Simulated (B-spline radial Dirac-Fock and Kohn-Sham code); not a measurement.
**How the binding energies of Rn⁺ add up**

System: the Rn⁺ ion in the configuration [Xe] 4f14 5d10 6s2 6p5; nuclear rms radius 5.6915 fm (A = 222).

The run's input, task.json:

```json
{"items": [{
  "Z": 86,
  "q": 1,
  "cfg": [[1, 0, 2], [2, 0, 2], [2, 1, 6], [3, 0, 2], [3, 1, 6], [3, 2, 10], [4, 0, 2], [4, 1, 6], [4, 2, 10], [4, 3, 14], [5, 0, 2], [5, 1, 6], [5, 2, 10], [6, 0, 2], [6, 1, 5]],
  "A": 222,
  "rrms": 5.6915,
  "do": ["binding"]
}]}
```

Run with: `python xray_run.py task.json out`

Level of theory: Dirac-Fock energy differences between relaxed states, corrected for Breit and QED terms; a radial B-spline solver. Correlation energy is missing from these numbers. Energies are counted from the vacuum level. Subshells whose hole state is unreliable or did not converge are left out.

All terms are in eV, carry their sign (relaxation lowers the binding energy) and add up to the binding energy; ⟨r⟩ is the mean radius of the orbital in the initial state.

| subshell | −ε (Koopmans) | relaxation | Breit | QED | binding energy | ⟨r⟩ (bohr) |
| --- | --- | --- | --- | --- | --- | --- |
| K | 99089.1 | -99.04 | -379.93 | -201.77 | 98408.4 | 0.015 |
| L1 | 18208.4 | -59.39 | -45.41 | -31.97 | 18071.7 | 0.062 |
| L2 | 17488.2 | -64.75 | -75.17 | -1.53 | 17346.8 | 0.051 |
| L3 | 14733.7 | -59.84 | -42.13 | -3.84 | 14627.9 | 0.060 |
| M1 | 4549.2 | -33.36 | -8.62 | -7.50 | 4499.7 | 0.162 |
| M2 | 4224.4 | -34.78 | -14.73 | -0.56 | 4174.4 | 0.153 |
| M3 | 3594.1 | -32.07 | -7.61 | -0.99 | 3553.4 | 0.170 |
| M4 | 3072.6 | -35.52 | -6.41 | 0.56 | 3031.3 | 0.148 |
| M5 | 2941.8 | -34.60 | -4.14 | 0.22 | 2903.3 | 0.153 |
| N1 | 1133.7 | -14.80 | -1.81 | -1.92 | 1115.2 | 0.356 |
| N2 | 989.6 | -14.86 | -3.23 | -0.09 | 971.5 | 0.356 |
| N3 | 829.1 | -13.39 | -1.39 | -0.20 | 814.2 | 0.390 |
| N4 | 595.9 | -13.49 | -0.91 | 0.17 | 581.6 | 0.391 |
| N5 | 565.7 | -13.04 | -0.39 | 0.09 | 552.4 | 0.402 |
| N6 | 259.7 | -13.41 | 0.17 | 0.14 | 246.6 | 0.403 |
| N7 | 252.5 | -13.17 | 0.39 | 0.11 | 239.8 | 0.409 |
| O1 | 238.3 | -5.15 | -0.30 | -0.41 | 232.4 | 0.776 |
| O2 | 183.8 | -4.86 | -0.54 | 0.01 | 178.4 | 0.819 |
| O4 | 69.01 | -3.51 | -0.02 | 0.05 | 65.53 | 1.054 |
| O5 | 64.32 | -3.33 | 0.05 | 0.03 | 61.08 | 1.088 |
| P1 | 37.61 | -0.83 | -0.03 | -0.06 | 36.68 | 1.882 |
| P2,3 | 20.35 | -0.56 | -0.02 | 0.00 | 19.78 | 2.435 |

For the deepest level, K (1s), the Breit terms make up -0.386 % of the binding energy, QED -0.205 % and orbital relaxation -0.101 %.

Spin-orbit splittings: 2p 2718.9 eV, 3p 620.9 eV, 3d 128.0 eV, 4p 157.3 eV, 4d 29.29 eV, 4f 6.80 eV, 5d 4.45 eV.

Going to the tabulated ground configuration of the next ion removes an electron from P2,3 (6p), computed at 19.78 eV. NIST lists 18.99 ± 0.06 eV as the ionisation energy of this species (theoretical), -0.79 eV from the computed value. Where a p, d or f shell is open in either ion the computed value averages over both j values and all terms, while the table refers to the lowest levels; that difference holds spin-orbit splitting (largest in heavy or highly charged ions), term energies where several electrons share open shells, and correlation, and it can reach 10 % or more.
